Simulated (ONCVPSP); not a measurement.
Pseudopotential generation for gallium (Ga): ONCV, Wu-Cohen, scalar-relativistic.

```json
{"Element": "Ga (Z = 31)", "Generator": "ONCVPSP 4.0.1", "Type": "optimised norm-conserving Vanderbilt (ONCV)", "Functional": "Wu-Cohen", "Relativity": "scalar-relativistic", "Frozen core": "[Ar] 3d10", "Valence charge": "3", "Reference configuration": "4s2 (charge +1)", "Partial waves": "4s: rc 1.35 bohr, ncon 4, nbas 7, qcut 5.9 1/bohr, local; p scattering state at 0.16 Ha: rc 1.35 bohr, ncon 4, nbas 7, qcut 6 1/bohr, 2 projectors, debl 1 Ha", "Local potential": "the s channel", "Core correction": "Teter function, fcfact 3.5, rcfact 1.3"}
```

Question: Does the generator finish with these settings?

Answer: No. ONCVPSP 4.0.1 stopped with "optimize: ERROR ps0norm > uunorm, code will stop": the continuity conditions at rc already need more norm inside rc than the all-electron wave has, so norm conservation cannot be met. It happened in the s channel.

The ONCVPSP run behind this lasted 0.23 s of wall time on one thread (processor not recorded).
